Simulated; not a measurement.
Reactions of CH6OSSn, SMILES `C[O][SnH2][SH]`.

Computed with an electronic-structure code on PBE0-D4/def2-TZVP structures; ΔE is electronic, products minus reactants. CCSD(T)/CBS is the MP2 limit (def2-TZVPP, def2-QZVPP) plus CCSD(T) − MP2 in def2-TZVPP, frozen cores. This one scheme is used for every species, atoms too. Functionals use def2-TZVPP. B3LYP here is the variant with VWN-RPA as its local correlation; programs differ in this. No spin–orbit coupling; open shells (•) take unrestricted orbitals. Spin–orbit coupling would lower the free atoms: a little for C, Cl, F, O, S; strongly for Sn. Elements past krypton have def2 core potentials. For Se, Sn outer-core shells are correlated without core-valence functions, so the limit isn't a true one: a few kJ/mol of doubt a bond, and 10 to 20 or more in all where bonds break to atoms. Scalar relativity is left out up to krypton. One conformer a species, not always the lowest.

```csv
reaction,B3LYP-D4 (eV),ωB97M-V (eV)
`C[O][SnH2][SH]` + H₂O → `[OH][SnH2][SH]` + CH₃OH,-0.07,-0.09
`C[O][SnH2][SH]` + F• → `C[O][SnH][SH]`• + H–F,-2.90,-2.78
`C[O][SnH2][SH]` + `F[C](F)F`• → `C[O][SnH][SH]`• + `FC(F)F`,-1.69,-1.67
`C[O][SnH2][SH]` → C• + 6 H• + O• + S• + Sn•,32.26,32.48
`C[O][SnH2][SH]` + `[SiH3]`• → `C[O][SnH][SH]`• + SiH₄,-1.05,-0.97
`C[O][SnH2][SH]` + `[OH]`• → `C[O][SnH][SH]`• + H₂O,-2.20,-2.13
`C[O][SnH2][SH]` + H₂Se → `C[O][SnH2][SeH]` + H₂S,-0.25,-0.24
`C[O][SnH2][SH]` + Cl• → `C[O][SnH][SH]`• + HCl,-1.46,-1.40
`C[O][SnH2][SH]` + H₂O → `C[O][SnH2][OH]` + H₂S,0.41,0.41
`C[O][SnH2][SH]` + H₂S → `[SH][SnH2][SH]` + CH₃OH,-0.46,-0.47
```

Give the CCSD(T)/CBS values in the same order. (Estimate.)

The program gave: -0.03, -2.82, -1.60, 32.66, -0.86, -2.13, -0.27, -1.31, 0.44, -0.45 eV.

Largest T1 diagnostic: 0.018, for `C[O][SnH][SH]`•.

Wall times of runs on species here (2 to 10 atoms): PBE0-D4/def2-TZVPP single point (17 runs), 0.15 to 11 s each; PBE0-D4/def2-TZVP vibrational analysis (14 runs), 0.8 s to 7.6 min each. They ran on 2 to 4 threads of various AMD EPYC and Arm Neoverse processors (where recorded). Some hosts were shared with other jobs. The program was a development build.
